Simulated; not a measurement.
Species: Pd25+. Configuration: [Ar] 3d3 (the NIST ground configuration).

Calculated with a radial shooting solver on a logarithmic mesh with Libxc functionals: Dirac Kohn-Sham, PBE, spin-unpolarised, spherical densities, finite nucleus; open shells are shared between the two j in proportion to 2j + 1; Fermi nuclear charge, rms radius 4.5318 fm.

Energy parts (hartree):
total: -4658.92293
kinetic: 4883.61648
electron-nucleus: -10444.01114
Hartree: 1010.13542
exchange-correlation: -108.66370

Orbitals (lengths in bohr, moments of r in powers of bohr; <r^-3> diverges for s and p1/2; r(max) is where P^2 peaks):
orbital  occ.  eigenvalue (hartree)   r(max)     <r^2>  <r^-3>  <1/r>
1s1/2       2             -926.5583  0.02065  0.001371       -  48.24
2s1/2       2             -167.9777   0.1167   0.02220       -  11.15
2p1/2       2             -158.8419  0.09032   0.01661       -  11.12
2p3/2       4             -152.9281  0.09445   0.01789    3284  10.48
3s1/2       2             -56.34804   0.3274    0.1414       -  4.210
3p1/2       2             -52.90703   0.3117    0.1333       -  4.139
3p3/2       4             -51.65043   0.3200    0.1397   710.7  3.983
3d3/2     1.2             -46.07419   0.2573    0.1120   114.7  3.854
3d5/2     1.8             -45.79822   0.2596    0.1137   108.5  3.814

The highest occupied level is 3d5/2 at -1246.2 eV. For comparison, the ionisation energy in NIST's Atomic Spectra Database is 1290 eV (theoretical). In exact Kohn-Sham theory the highest level is minus the ionisation energy, but local and semilocal functionals leave it too shallow, through self-interaction and a potential that decays too fast; potentials with the right tail come closer. Summed over all electrons, <r^2> = 1.599 bohr^2, which gives a Langevin (diamagnetic) susceptibility term of -1.27 x 10^-6 cm^3/mol.

Beside tabulated values, note that spin-unpolarised runs miss the spin-polarisation part of the exchange energy of open shells.

Timing: the calculation behind this took 0.08 s on one thread (processor not recorded).
